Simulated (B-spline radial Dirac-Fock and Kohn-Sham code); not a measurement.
Calculated with a radial atomic solver, using Dirac-Fock (average of configuration) total-energy differences with a finite nucleus, the Breit interaction including its frequency dependence, and self-energy and vacuum-polarisation corrections. Free atoms and ions in their tabulated ground configurations, energies from the vacuum level.

Question: Order these levels by binding energy, lowest first.
A. Sm³⁺ 2p1/2
B. Lr⁶⁺ 3p3/2
C. Bk⁴⁺ 3s
D. Au⁴⁺ 3s
E. Ra²⁺ 3d5/2
F. Pa³⁺ 3d3/2

Answer: E (3128.7 eV), D (3498.0 eV), F (3639.3 eV), B (5969.1 eV), C (6609.2 eV), A (7350.7 eV).
